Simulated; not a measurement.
All-electron atom: Zr2+ in [Ar] 3d10 4s2 4p5.75 4d2 4f0.25 (fractional occupations, a model configuration). Calculated with a radial shooting solver on a logarithmic mesh with Libxc functionals: Dirac Kohn-Sham, BLYP, spin-unpolarised, spherical densities, finite nucleus; open shells are shared between the two j in proportion to 2j + 1; Fermi nuclear charge, rms radius 4.2694 fm.

Spin-orbit splittings of the eigenvalues, e(l+1/2) - e(l-1/2), with zeta = 2 splitting/(2l+1) and mean radii in bohr:

[
 {"shell": "2p", "occ.": "6", "splitting (eV)": "85.92", "zeta (eV)": "57.28", "<r> j=l-1/2": "0.1386", "<r> j=l+1/2": "0.1430"},
 {"shell": "3p", "occ.": "6", "splitting (eV)": "13.68", "zeta (eV)": "9.121", "<r> j=l-1/2": "0.4550", "<r> j=l+1/2": "0.4655"},
 {"shell": "3d", "occ.": "10", "splitting (eV)": "2.500", "zeta (eV)": "1.0000", "<r> j=l-1/2": "0.4504", "<r> j=l+1/2": "0.4540"},
 {"shell": "4p", "occ.": "5.75", "splitting (eV)": "1.823", "zeta (eV)": "1.215", "<r> j=l-1/2": "1.335", "<r> j=l+1/2": "1.365"},
 {"shell": "4d", "occ.": "2", "splitting (eV)": "0.1642", "zeta (eV)": "0.06567", "<r> j=l-1/2": "1.959", "<r> j=l+1/2": "1.973"},
 {"shell": "4f", "occ.": "0.25", "splitting (eV)": "0.0001989", "zeta (eV)": "0.00005683", "<r> j=l-1/2": "6.152", "<r> j=l+1/2": "6.153"}
]

Cost: the calculation behind this needed 0.18 s of wall time on one thread of Intel Xeon Platinum 8259CL. The host was shared with other jobs.
